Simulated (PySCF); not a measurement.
Spectra and structures to be paired. Method: PySCF, TDDFT PBE0/def2-SVPD, vertical, gas phase, core orbitals frozen in the response. Geometries: GFN2-xTB; one conformer of each isolated species. Triplets are in the Tamm–Dancoff approximation.

A. `P[Si](P)(Cl)CCCl`
B. `C(S[SiH2]C#C)CC`
C. `O=S(=O)(O)C([SiH3])=C=S`
D. `[C@@H](Cl)(C(C#C)=C)C(F)(F)F`
E. `O=S(=O)(Cl)c1ccc(F)s1`

Lowest singlet levels (six at most, fewer where fewer were computed) with oscillator strengths:

1. 259 nm (f 0.148); 230 nm (f 0.047); 220 nm (f 0.001); 215 nm (f 0.041); 210 nm (f 0.002); 196 nm (f 0.014); T1 3.38 eV
2. 243 nm (f 0.018); 223 nm (f 0.003); 208 nm (f 0.002); 205 nm (f 0.001); 199 nm (f 0.023); 195 nm (f 0.000); T1 4.69 eV
3. 239 nm (f 0.000); 227 nm (f 0.195); 199 nm (f 0.040); 197 nm (f 0.001); 194 nm (f 0.001); 191 nm (f 0.034); T1 3.36 eV
4. 211 nm (f 0.023); 203 nm (f 0.019); 198 nm (f 0.047); 190 nm (f 0.013); 190 nm (f 0.014); 185 nm (f 0.057); T1 5.17 eV
5. 461 nm (f 0.000); 269 nm (f 0.002); 248 nm (f 0.000); 229 nm (f 0.009); 217 nm (f 0.008); 209 nm (f 0.053); T1 2.35 eV

Question: Which spectrum belongs to which structure?

Answer: 1 = E, 2 = B, 3 = D, 4 = A, 5 = C.
- A: S1 at 5.87 eV, HOMO→LUMO (70%), HOMO→LUMO+1 (23%); Löwdin shares by element: HOMO phosphorus 62%, silicon 12%, chlorine 6% or more (atoms not listed hold the other 20%); LUMO phosphorus 42%, silicon 19%, chlorine 6% or more (atoms not listed hold the other 33%); HOMO -7.45 and LUMO -0.37 eV.
- B: S1 at 5.10 eV, HOMO→LUMO (96%); Löwdin shares by element: HOMO sulfur 70%, carbon 9% or more, silicon 7%; LUMO carbon 44% or more, silicon 23%, sulfur 15% (atoms not listed hold the other 18%); HOMO -6.85 and LUMO -0.53 eV.
- C: S1 at 2.69 eV, HOMO→LUMO (100%); Löwdin shares by element: HOMO carbon 44%, sulfur 41% or more (atoms not listed hold the other 15%); LUMO carbon 44%, sulfur 43%; HOMO -7.62 and LUMO -3.25 eV.
- D: S1 at 5.19 eV, HOMO-1→LUMO (96%); Löwdin shares by element: HOMO carbon 89% or more; LUMO carbon 64% or more, chlorine 9% (atoms not listed hold the other 27%); HOMO -7.71 and LUMO -1.69 eV.
- E: S1 at 4.79 eV, HOMO→LUMO (92%); Löwdin shares by element: HOMO carbon 73% (atoms not listed hold the other 27%); LUMO carbon 26% or more, chlorine 18%, sulfur 13% or more (atoms not listed hold the other 42%); HOMO -7.98 and LUMO -2.39 eV.
B and D have S1 within 0.09 eV of each other; their strongest listed levels stand at 6.23 eV (f 0.023) and 5.46 eV (f 0.195).

Time and hardware: 5 timed runs behind this (TDDFT PBE0/def2-SVPD; inputs of 12 to 17 atoms) took 17 to 82 s of wall time each (median 55 s), on one thread of various AMD EPYC and Arm Neoverse processors. The hosts were shared with other jobs, which can slow a run.
